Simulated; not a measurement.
Pu+, 93 electrons, occupied as [Rn] 5f6 7s1. Method: scalar-relativistic Kohn-Sham, PBEsol, spin-polarised, spherical densities, point nucleus; open shells are filled with parallel spins first (spin-orbit coupling, left out, can overturn this in heavy ions); computed with a radial shooting solver on a logarithmic mesh with Libxc functionals.

Normalised radial functions P(r) = r R(r), r in bohr:

```
   r/bohr * 6p down (the largest magnitude, 0.879, reaches the edge; | marks zero)
0.0007345                             *
 0.001178                             *
 0.001903                             *
 0.003076                             *
 0.004931                             |*
 0.007968                             | *
  0.01277                             |  *
  0.02065                             |   *
  0.03336                             |    *
  0.05349                             |*
  0.08644                       *     |
   0.1397                         *   |
    0.224                             |       *
   0.3619                             | *
   0.5803               *             |
   0.9377                             |     *
    1.515                             |                          *
     2.43                             |               *
    3.926                             |  *
    6.345                             *
    10.17                             *
```

6p down: eigenvalue -26.896 eV, 4 radial nodes at r = 0.0578, 0.164, 0.377, 0.851 bohr, <r> = 1.79 bohr, 90 % of the charge inside 2.60 bohr.

The run behind this took 0.38 s of wall time on one thread (processor not recorded).
